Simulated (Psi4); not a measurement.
BCl₃, singlet, at a GFN2-xTB geometry.

Input for Psi4:
```
memory 2 GB

molecule mol {
0 1
B    -0.000129    0.000175   -0.010652
Cl    0.026664    1.722908    0.028970
Cl    1.478870   -0.884263   -0.031397
Cl   -1.505497   -0.838697    0.005559
}

set {
  basis 6-31g
  reference rhf
}

energy('scs-mp2')
print_variables()
```

**Question.** What number of basis functions does SCS-MP2/6-31G (Psi4 1.11) give?

**Answer.** 48

**Question.** What nuclear repulsion energy does SCS-MP2/6-31G give?

**Answer.** 232.0026 Eh

**Question.** Give the plain MP2 correlation energy in 6-31G, before the spin components are scaled.

**Answer.** -0.1896 Eh

**Question.** Predict the total energy from SCS-MP2/6-31G.

**Answer.** -1403.3440 Eh
